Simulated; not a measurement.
The numbers below are computed, except where a source is named.
Q: Spin polarisation of the 6p3 shell in Bi. Start: [Hg] 6p(up 1.5, down 1.5); electrons of 6p are moved from spin down to spin up, other shells keep equal spins. Code: a radial shooting solver on a logarithmic mesh with Libxc functionals. Model: non-relativistic Kohn-Sham, PBE, spin-polarised, spherical densities, point nucleus. Estimate the energy gained and the exchange splitting at a moment of 3 Bohr magnetons.

A: At moment 3 the spin-polarisation energy is -1.317 eV and the 6p exchange splitting 1.771 eV, that is 0.590 eV per Bohr magneton; E = -I m^2/4 would give I = 0.585 eV.

Of two timed runs behind this, the shorter took 0.34 s of wall time and the longer 0.35 s, on one thread (processor not recorded).
